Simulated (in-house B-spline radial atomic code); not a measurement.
Inner levels of bohrium as electrons are removed. A shift is the extra binding of the orbital against the neutral atom ([Rn] 5f14 6d5 7s2). Computed with a radial B-spline atomic code at the basis-set limit: non-relativistic Hartree-Fock, average of the configuration, point nuclei.

This level leaves out relativity, spin-orbit splitting included, which matters for heavy ions.

| ion | configuration | shift of 3d (eV) | shift of 3p (eV) | shift of 4s (eV) | radius of 3d (bohr) | radius of 3p (bohr) | radius of 4s (bohr) | Σ<r²> (bohr²) | change of density at nucleus (bohr⁻³) |
| --- | --- | --- | --- | --- | --- | --- | --- | --- | --- |
| Bh68+ | [Kr] 4d3 | 4043.67 | 3995.56 | 3420.14 | 0.11528 | 0.13374 | 0.2722 | 1.2191 | 767.41 |
| Bh69+ | [Kr] 4d2 | 4158.51 | 4107.48 | 3506.63 | 0.11515 | 0.13359 | 0.27134 | 1.1394 | 904.53 |
| Bh70+ | [Kr] 4d1 | 4274.2 | 4220.17 | 3593.62 | 0.11502 | 0.13344 | 0.27048 | 1.061 | 1043.36 |
| Bh71+ | [Ar] 3d10 4s2 4p6 | 4390.74 | 4333.65 | 3681.11 | 0.1149 | 0.13329 | 0.26963 | 0.98393 | 1183.91 |
| Bh72+ | [Ar] 3d10 4s2 4p5 | 4502.63 | 4441.69 | 3761.09 | 0.11479 | 0.13329 | 0.26891 | 0.90094 | 1330.56 |
| Bh73+ | [Ar] 3d10 4s2 4p4 | ? | ? | ? | ? | ? | ? | ? | ? |
| Bh74+ | [Ar] 3d10 4s2 4p3 | 4728.35 | 4659.58 | 3922.17 | 0.11456 | 0.13307 | 0.26749 | 0.73807 | 1628.45 |
| Bh75+ | [Ar] 3d10 4s2 4p2 | ? | ? | ? | ? | ? | ? | ? | ? |
| Bh76+ | [Ar] 3d10 4s2 4p1 | ? | ? | ? | ? | ? | ? | ? | ? |
| Bh77+ | [Ar] 3d10 4s2 | 5071.74 | 4990.81 | 4166.57 | 0.11422 | 0.13273 | 0.2654 | 0.50127 | 2086.86 |

Fill in the row of Bh73+.

shift of 3d (eV): 4615.17; shift of 3p (eV): 4550.34; shift of 4s (eV): 3841.45; radius of 3d (bohr): 0.11467; radius of 3p (bohr): 0.13318; radius of 4s (bohr): 0.2682; Σ<r²> (bohr²): 0.819; change of density at nucleus (bohr⁻³): 1478.73.

Fill in the row of Bh75+.

shift of 3d (eV): 4842.17; shift of 3p (eV): 4769.4; shift of 4s (eV): 4003.27; radius of 3d (bohr): 0.11445; radius of 3p (bohr): 0.13296; radius of 4s (bohr): 0.26679; Σ<r²> (bohr²): 0.65816; change of density at nucleus (bohr⁻³): 1779.72.

Fill in the row of Bh76+.

shift of 3d (eV): 4956.64; shift of 3p (eV): 4879.81; shift of 4s (eV): 4084.73; radius of 3d (bohr): 0.11433; radius of 3p (bohr): 0.13284; radius of 4s (bohr): 0.26609; Σ<r²> (bohr²): 0.57923; change of density at nucleus (bohr⁻³): 1932.52.

Cost: 11 timed runs behind this took 0.04 to 0.12 s of wall time each (median 0.06 s), on one thread (processor not recorded).
